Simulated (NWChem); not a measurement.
System: AlAsH6; SMILES of its parts [AlH3].[AsH3]

Here is an NWChem input.

```
start job
memory heap 200 mb stack 900 mb global 1100 mb
geometry units angstroms noautoz
  Al    -0.000045     1.930722    -0.184481
  H      0.017369     2.567150     1.284150
  H      1.368208     1.863486    -1.012550
  H     -1.386909     1.867137    -0.981348
  As     0.004387    -0.585121     0.589462
  H     -1.129018    -1.109586     1.438800
  H      1.141822    -1.108241     1.434240
  H      0.002893    -1.687144    -0.443267
end
basis spherical
  Al library def2-svp
  H library def2-svp
  As library def2-svp
end
dft
  xc b3lyp
  iterations 150
  mulliken
end
task dft energy
```

Geometry: optimised at PBE0/def2-SVP.

**Question.** Give the results of this calculation. (B3LYP/def2-SVP.) Quantities: energy (Ha); highest occupied level (eV); orbital gap (eV); dipole (D).

**Answer.** 
```
Item                            Value
---------------------------  --------
energy (Ha)                  -2481.59
highest occupied level (eV)     -7.64
orbital gap (eV)                 7.28
dipole (D)                       3.94
```
